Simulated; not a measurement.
Computed with an electronic-structure code on PBE0-D4/def2-TZVP structures; ΔE is electronic, products minus reactants. CBS: MP2 limit from def2 TZ/QZ plus the TZ coupled-cluster correction, frozen cores. Functionals use def2-TZVPP. B3LYP here is the variant with VWN-RPA as its local correlation; programs differ in this. Scalar relativity is left out up to krypton. Each species was taken in one conformer, which may not be the lowest.

Reaction (ligand exchange at the Si–O bond): `[CH3][AlH][O][SiH2]C` + `[NH2][ZnH]` → `C[SiH2][NH][ZnH]` + `[CH3][AlH][OH]`

```tsv
level	ΔE (kJ/mol)	difference from CCSD(T)/CBS
PBE-D4	41.3	-4.8
r2SCAN-D4	46.5	0.4
PBE0-D4	43.7	-2.4
B3LYP-D4	49.5	3.4
ωB97X-V	47.6	1.5
ωB97M-V	46.8	0.7
B2PLYP	49.8	3.7
PBE	42.8	-3.3
r2SCAN	46.5	0.4
PBE0	44.6	-1.5
B3LYP	52.1	6.0
HF/def2-TZVPP	60.0	13.9
MP2/def2-TZVPP	44.3	-1.8
SCS-MP2/def2-TZVPP	47.5	1.4
CCSD/def2-TZVPP	47.6	1.5
CCSD(T)/def2-TZVPP	45.2	-0.9
HF/def2-QZVPP	61.3	15.2
MP2/def2-QZVPP	45.3	-0.8
SCS-MP2/def2-QZVPP	48.5	2.4
HF/CBS(def2)	61.4	15.3
MP2/CBS(def2)	45.3	-0.8
CCSD/CBS(def2)	48.6	2.5
CCSD(T)/CBS	46.1	0
```

Largest T1 diagnostic among the species: 0.016.

In def2-TZVPP, CCSD(T) changes the Hartree–Fock value by −14.8 kJ/mol (the triples alone add −2.5 kJ/mol) and MP2 by −15.7 kJ/mol.

Wall times of runs on species here (5 to 14 atoms): PBE-D4/def2-TZVPP single point (4 runs), 1.3 to 3.1 s each; CCSD(T)/def2-TZVPP single point (2 runs), 38 s to 3 min each. They ran on 2 to 4 threads of AMD EPYC 9R45 or Intel Xeon Platinum 8488C (where recorded). Some hosts were shared, and the program was a development build.
